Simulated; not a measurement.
Exchange energies: the exact (Fock) value of the Kohn-Sham orbitals and density-functional approximations, as 100 (|E| - |E exact|)/|E exact|, negative where the magnitude is too small. Species: Se4+ [Ar] 3d10 4s2; Fr [Rn] 7s1; Nd13+ [Kr] 4d10 5s1. All-electron calculation, non-relativistic Kohn-Sham, exchange-only LDA, spin-polarised, spherical densities, point nucleus. Program: a radial shooting solver on a logarithmic mesh with Libxc functionals. Every spin shell is full or empty, so the densities are truly spherical. Functionals are evaluated on that one density, not self-consistently.

functional           Se4+        Fr     Nd13+
exact (hartree)  -83.9717  -394.155  -203.705
LDA                 -5.60     -3.70     -4.65
PBE                 -0.29     -0.37     -0.44
PW86                +0.20     -0.45     -0.29
WC                  -0.89     -0.63     -0.84
AM05                -5.11     -3.52     -4.32
G96                 +0.44     +0.43     +0.36
TPSS                +0.03     -0.48     -0.35
revTPSS             -0.69     -0.93     -0.94
r2SCAN              +0.04     -0.23     -0.15
MS2                 -0.32     -0.70     -0.64
Tao-Mo              -0.55     -0.87     -0.85

Run times: 3 timed runs behind this took 0.13 to 0.25 s of wall time each, on one thread (processor not recorded).
